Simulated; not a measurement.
Removal energies from the americium ion Am4+, [Rn] 5f5, by Delta-SCF beside the eigenvalue of the level emptied. Calculated with a radial shooting solver on a logarithmic mesh with Libxc functionals: scalar-relativistic Kohn-Sham, LDA (Slater exchange, Perdew-Wang correlation), spin-polarised, spherical densities, finite nucleus; Fermi nuclear charge, rms radius of each element as measured or else 0.836 A^(1/3) + 0.57 fm. Open shells are filled with parallel spins first.

[
 {"removed from": "5f", "final configuration": "[Rn] 5f4", "Delta-SCF (eV)": "54.219", "-eigenvalue (eV)": "46.123"},
 {"removed from": "6p", "final configuration": "[Hg] 5f5 6p5", "Delta-SCF (eV)": "67.413", "-eigenvalue (eV)": "61.182"},
 {"removed from": "6s", "final configuration": "[Xe] 4f14 5d10 5f5 6s1 6p6", "Delta-SCF (eV)": "98.053", "-eigenvalue (eV)": "90.927"},
 {"removed from": "5d", "final configuration": "[Xe] 4f14 5d9 5f5 6s2 6p6", "Delta-SCF (eV)": "163.76", "-eigenvalue (eV)": "154.21"}
]

Time and hardware: 5 timed runs behind this took 0.25 to 0.28 s of wall time each (median 0.26 s), on one thread (processor not recorded).
